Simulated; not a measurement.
Final energies of ScS in kcal/mol relative to the state "doublet", each level at its own relaxed geometry (unnamed code in def2-TZVP; the program runs unrestricted). An optimiser finds the nearest stationary point, so a lower structure may exist.

The multiplicity alone is fixed; the levels may sit in different spatial states of the open shells.

The structure taken as zero, at PBE0/def2-TZVP:

```xyz
2

Sc     0.0464    -0.0154    -1.0580
S     -0.0464     0.0154     1.0580
```
Charge 0, spin multiplicity 2.

| state | ends at PBE0 as | PBE | r2SCAN | B3LYP (VWN5) | PBE0 |
|---|---|---|---|---|---|
| quartet | bonds of the start (C∞v) | 50.0 | 42.7 | 41.5 | ? |
| doublet | bonds of the start (C∞v) | 0.0 | 0.0 | 0.0 | 0.0 |

Task: Estimate the withheld PBE0 energies.

Result: 
- quartet, PBE0: 40.8
